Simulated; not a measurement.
Input: A basis named .json is the Basis Set Exchange file of that set.

Input:
```yaml
crystal:
  periodic: [false, false, false]
  atoms:
    - {symbol: Sn, position_ang: [0.00000000, -0.00000000, -0.00000000]}
    - {symbol: F, position_ang: [-1.55442281, -1.00239212, 0.08359758]}
    - {symbol: F, position_ang: [-0.03709134, 1.70788861, -0.71396746]}
    - {symbol: F, position_ang: [1.59151415, -0.70549649, 0.63036988]}
basis:
  gaussian:
    orbitals: def2-QZVPPD.json
    fitting: {mean_field: def2-universal-jkfit, correlation: def2-QZVPPD-RIFIT.json}
magnetization: {spin_polarized: true, initial_magnetization: 1}
correlation: {method: mp2, electrons: outside_noble_gas}
```

Problem. What final total energy does it print?

Solution. -512.77900 Eh (RI-MP2/def2-QZVPPD). The basis has 286 functions. This is a single point on the neutral SnF3 doublet (unrestricted reference, 12 core orbitals not correlated) at a planar D3h geometry, not at the radical's pyramidal minimum.
